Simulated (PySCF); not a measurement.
# Working out the ionisation energy of At⁺

At⁺ [Xe] 4f14 5d10 6s2 6p4 (3P) → At²⁺ [Xe] 4f14 5d10 6s2 6p3 (4S). Calculation: PySCF 2.14, in aug-cc-pVDZ-PP with ECP60MDF (5s4p3d, 32 functions); scalar relativity through the core potential. Frozen: 5s2 5p6 5d10. Energies in hartree (1 hartree = 27.21139 eV):

| part | At⁺ (lower) | At²⁺ (upper) |
| --- | --- | --- |
| UHF | -261.022562 | -260.412894 |
| MP2 opposite-spin | -0.038111 | -0.026832 |
| MP2 same-spin | -0.013217 | -0.010368 |

What does Hartree-Fock give?

(-260.412894) − (-261.022562) = 0.609668 hartree = 16.590 eV.

What do MP2 and SCS-MP2 (6/5 opposite-spin, 1/3 same-spin) give?

The opposite-spin parts differ by 0.307 eV and the same-spin parts by 0.078 eV. MP2: 16.590 + (0.307) + (0.078) = 16.975 eV. SCS-MP2: 16.590 + 1.2 × (0.307) + (0.078)/3 = 16.984 eV.

Reference: 17.88 ± 0.02 eV (semi-empirical (NIST evaluation); NIST Atomic Spectra Database, ionization energies), between the lowest levels; spin-orbit coupling is absent from the calculation.

A double-zeta basis recovers only part of the correlation energy.

What remains against the reference includes basis incompleteness, the frozen core and correlation beyond second order.
